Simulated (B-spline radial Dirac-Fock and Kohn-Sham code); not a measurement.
Z = 84 (polonium), transition energy 642 keV. The computed values come from a radial B-spline solver: a Dirac-Hartree-Slater potential of the neutral atom with a Latter tail (no hole, which puts coefficients of high multipoles low close above an edge), finite nucleus with surface currents. Subshells that would emit electrons below 1 keV are left out.

Question: A pure transition shows α(K) = 0.0716, L1/L2 = 0.489 and L1/L3 = 2.88. What is its multipolarity?
A. M2
B. M4
C. E2
D. M1
E. E3
F. E1
G. E4
H. M3

Answer: G. For comparison, α(K), L1/L2, L1/L3 are E1 0.00516, 8.23, 12.7; E2 0.0135, 1.65, 5.39; E3 0.0319, 0.749, 3.71; M1 0.0540, 9.81, 157; M2 0.137, 7.08, 38.4; M3 0.284, 5.09, 9.85; M4 0.573, 3.91, 4.19.
